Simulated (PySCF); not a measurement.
Species: C4H8BNO.
Atom-mapped SMILES: `[CH3:1][CH2:2][O:3][B:4]([CH3:5])[C:6]#[N:7]` (hydrogens: H8, H9, H10 on C1; H11, H12 on C2; H13, H14, H15 on C5)

Torsions of this conformer, `[CH3:1][CH2:2][O:3][B:4]([CH3:5])[C:6]#[N:7]`: C1–C2–O3–B4 -100°, C2–O3–B4–C5 -2°.

The closed-shell ground state was solved at several levels (PySCF, density fitting, gas phase, non-relativistic). One conformer (not necessarily the lowest) at the GFN2-xTB geometry, without solvent, vibrations or thermal averaging.

| level | basis functions | HOMO (eV) | LUMO (eV) | gap (eV) | dipole (D) |
| --- | --- | --- | --- | --- | --- |
| PBE0/def2-SVPD | 207 | -9.13 | -1.42 | 7.71 | 5.38 |
| PBE0/pcSseg-1 | 159 | -9.10 | -1.34 | 7.76 | 5.44 |

(1) What might B3LYP/pcJ-1 (269 basis functions) give for the same quantities?

(2) Over all these levels, which gives the widest orbital gap and which the narrowest?

(3) How far do the dipole and the HOMO energy spread over the levels?

Results:

(1) HOMO -8.86 eV, LUMO -1.54 eV, gap 7.32 eV, dipole 5.41 D.

(2) PBE0/pcSseg-1 (global hybrid, 25 % exact exchange) has the widest, 7.76 eV, and B3LYP/pcJ-1 (global hybrid, 20 % exact exchange) the narrowest, 7.32 eV. Functional and basis both differ between the two, so the spread mixes both effects.

(3) The dipole runs from 5.38 to 5.44 D (mean 5.41 D) and the HOMO from -9.13 to -8.86 eV.

Wall times with 15 atoms in the input: PBE0/pcSseg-1 NMR shielding, 22 s; TDDFT PBE0/def2-SVPD, 49 s; B3LYP/pcJ-1 indirect spin-spin coupling, 77 s. They ran on one thread of Arm Neoverse V1. This isn't a like-for-like benchmark. The hosts were shared, so the times are rough.
